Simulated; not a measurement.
**Ligand exchange: C3H6F2O + C2H2BF → C3H7FO + C2HBF2**

Gas-phase species: C3H6F2O `FCCOCF`, singlet; C2H2BF `C#CBF`, singlet; C3H7FO (2-fluoroethyl methyl ether) `COCCF`, singlet; C2HBF2 `C#CB(F)F`, singlet. The partners trade F for H: C–F and B–H bonds give way to C–H and B–F.

Shapes, held fixed at every level: PBE0-D4/def2-TZVP. Flexible molecules stand in one conformer, not always the lowest. Programs: an electronic-structure code. The zero-point and thermal change to 298 K, harmonic and unscaled (PBE0-D4/def2-TZVP), is +3.4 kJ/mol.

Question: Estimate ΔH(298 K) of this reaction.

Answer: The highest level, CCSD(T)/CBS estimate, gives ΔH(298 K) = -190.3 kJ/mol; the levels span -205.6 to -182.2. The column of differences is taken from that level and isn't an error. No measured value is set beside it here. The CBS estimate extrapolates MP2 from def2-TZVPP and def2-QZVPP and adds CCSD(T) − MP2 in the triple-zeta set, cores frozen.

| level | kind | ΔH(298 K) (kJ/mol) | less CCSD(T)/CBS estimate |
| --- | --- | --- | --- |
| HF/def2-SVP | Hartree–Fock | -188.6 | +1.7 |
| PBE0-D4/def2-TZVPP | global hybrid | -185.5 | +4.8 |
| wB97M-V/def2-TZVPP | range-separated hybrid | -187.3 | +3.0 |
| wB97X-V/def2-TZVPP | range-separated hybrid | -182.2 | +8.1 |
| MP2/def2-SVP | perturbation theory | -205.6 | -15.3 |
| CCSD/def2-SVP | coupled cluster or CI | -198.6 | -8.3 |
| CCSD/def2-TZVPP | coupled cluster or CI | -191.0 | -0.7 |
| CCSD(T)/CBS estimate | coupled cluster or CI | -190.3 | 0.0 |

Timing: 28 timed runs behind this (inputs of 6 to 12 atoms) took 0.9 s to 3.5 min of wall time each (median 6.5 s), on 2 to 4 threads of Arm Neoverse V1 or Intel Xeon Platinum 8488C (where recorded). Among them: PBE0-D4/def2-TZVPP single point (4 runs), 0.9 to 2.4 s each; CCSD(T)/def2-TZVPP single point (4 runs), 14 s to 3.5 min each. This isn't a like-for-like benchmark. Some hosts were shared, so the times are rough. The program was a development build.
